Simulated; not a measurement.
Reactions of C2H5BClF, SMILES `CB(Cl)CF`.

Calculated with an electronic-structure code (gas phase, PBE0-D4/def2-TZVP geometries, no zero-point term in ΔE). CCSD(T)/CBS is the MP2 limit (def2-TZVPP, def2-QZVPP) plus CCSD(T) − MP2 in def2-TZVPP, frozen cores. This one scheme is used for every species. def2 core potentials past Kr. For Br, I, In, Se, W outer-core shells are correlated without core-valence functions, which leaves a few kJ/mol of doubt a bond. Scalar relativity is left out up to krypton. Each species was taken in one conformer, which may not be the lowest.

```csv
reaction,CCSD/CBS(def2) (kJ/mol),HF/CBS(def2) (kJ/mol),MP2/CBS(def2) (kJ/mol),CCSD(T)/CBS(def2) (kJ/mol)
`CB(Cl)CF` + ethanol → `CCOB(C)Cl` + fluoromethane,-144,-150,-149,-146
`CB(Cl)CF` + `[OH][In]([OH])[Br]` → `C[O][In]([OH])[Br]` + `FCBCl`,121,108,128,121
`CB(Cl)CF` + `BOC` → `BB(C)Cl` + `COCF`,199,192,206,199
`CB(Cl)CF` + CH₃NH₂ → `CNB(C)Cl` + fluoromethane,-136,-135,-142,-137
`CB(Cl)CF` + `CC(O)(F)[SeH]` → `CB(Cl)[SeH]` + `CC(O)(F)CF`,-103,-103,-105,-103
`CB(Cl)CF` + HI → `FCI` + `CBCl`,54,56,48,51
`CB(Cl)CF` + BH₃ → `BCB(C)Cl` + H–F,-124,-90,-140,-128
`CB(Cl)CF` + `[O]=[W]([OH])(=[S])[Cl]` → `OB(Cl)CF` + `[CH3][W](=[O])(=[S])[Cl]`,-11,-9,-10,-10
`CB(Cl)CF` + `CNB[SiH3]` → `CN(C)B[SiH3]` + `FCBCl`,85,88,86,84
`CB(Cl)CF` + `[CH2]1[NH][AlH]1` → `FC[N]1[CH2][AlH]1` + `CBCl`,20,11,18,20
```

Largest T1 diagnostic: 0.023, for `[CH3][W](=[O])(=[S])[Cl]`.

Wall-clock times of runs on species here (2 to 15 atoms): PBE0-D4/def2-TZVPP single point (28 runs), 0.15 to 6 s each on 2 to 4 threads, plus one NVIDIA H100 GPU for one of the runs; PBE0-D4/def2-TZVP vibrational analysis (21 runs), 1.2 s to 3.5 min each on 2 to 4 threads. They ran on various AMD EPYC, Arm Neoverse and Intel Xeon processors (where recorded). Some hosts and some GPUs were shared with other jobs. The program was a development build.
